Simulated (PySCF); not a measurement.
A species of formula C6H12O2Si has this rotational fingerprint, computed with PBE0/pcSseg-1 in PySCF (dipole) on a GFN2-xTB geometry, gas phase:

```
Rotational constants : A = 2261, B = 1018, C = 938.9 MHz
Dipole components    : |μa| = 2.14 D, |μb| = 0.77 D, |μc| = 0.15 D
Inertial defect      : -181.68 u·Å²
κ                    : -0.88
```

Question: Which structure is it? (One computed conformer of each.)
A. `[CH3:1][C@@H:2]1[CH2:3][C@@:4]([CH3:5])([C:6](=[O:7])[OH:8])[SiH2:9]1` with C3–C4–C6–O7 -151°, C4–C6–O8–H 177°, C1–C2–C3–C4 -135°, C2–C3–C4–C5 133°, C3–C4–Si9–C2 -9°, C1–C2–Si9–C4 129°
B. `[CH3:1][O:2][C:3](=[O:4])/[CH:5]=[CH:6]\[SiH:7]([CH3:8])[CH3:9]` with C1–O2–C3–O4 1°, O2–C3–C5–C6 177°, C5–C6–Si7–C8 -172°
C. `[CH3:1][C:2](=[O:3])[C@@H:4]1[CH2:5][O:6][CH2:7][CH2:8][SiH2:9]1` with C1–C2–C4–C5 -152°, C2–C4–C5–O6 -176°, C4–C5–O6–C7 74°, C5–O6–C7–C8 -73°, O6–C7–C8–Si9 57°
D. `[CH3:1][C@H:2]1[CH2:3][Si@@:4]([CH3:5])([C:6](=[O:7])[OH:8])[CH2:9]1` with C3–Si4–C6–O7 -136°, Si4–C6–O8–H -179°
E. `[CH2:1]=[C:2]([CH3:3])[O:4][C@@H:5]1[SiH2:6][C@H:7]1[O:8][CH3:9]` with C1–C2–O4–C5 1°, C2–O4–C5–Si6 149°, Si6–C7–O8–C9 -84°

Answer: A. It is C[C@@H]1C[C@@](C)(C(=O)O)[SiH2]1, an asymmetric top, point group C1. The candidates at the same level (rigid rotor, commonest isotopes):

```
                          SMILES  A (MHz)  B (MHz)  C (MHz)  μa (D)  μb (D)  μc (D)  Δ (u·Å²)  point group                        rotor
     C[C@H]1C[Si@@](C)(C(=O)O)C1     1887     1085    798.3    1.40    0.06    0.00   -100.63      near Cs               asymmetric top
C[C@@H]1C[C@@](C)(C(=O)O)[SiH2]1     2261     1018    938.9    2.14    0.77    0.15   -181.68           C1               asymmetric top
           COC(=O)/C=C\[SiH](C)C     3141    704.0    629.0    1.55    0.69    0.63    -75.31           C1  near-prolate asymmetric top
    C=C(C)O[C@@H]1[SiH2][C@H]1OC     2236    846.6    657.1    1.18    0.33    1.12    -53.91           C1               asymmetric top
        CC(=O)[C@@H]1COCC[SiH2]1     2419    976.8    806.1    0.97    2.09    1.54    -99.33           C1               asymmetric top
```

`CC(=O)[C@@H]1COCC[SiH2]1` has C 14 % too low; `COC(=O)/C=C\[SiH](C)C` has A 39 % too high; `C[C@H]1C[Si@@](C)(C(=O)O)C1` has A 17 % too low; `C=C(C)O[C@@H]1[SiH2][C@H]1OC` has C 30 % too low. No structure here is proved a minimum.

Time and hardware: 5 timed runs behind this (PBE0/pcSseg-1 NMR shielding; inputs of 21 atoms) took 54 s to 2.5 min of wall time each (median 2 min), on one thread of Arm Neoverse V1 or Intel Xeon at 2.5 GHz. The hosts were shared with other jobs.
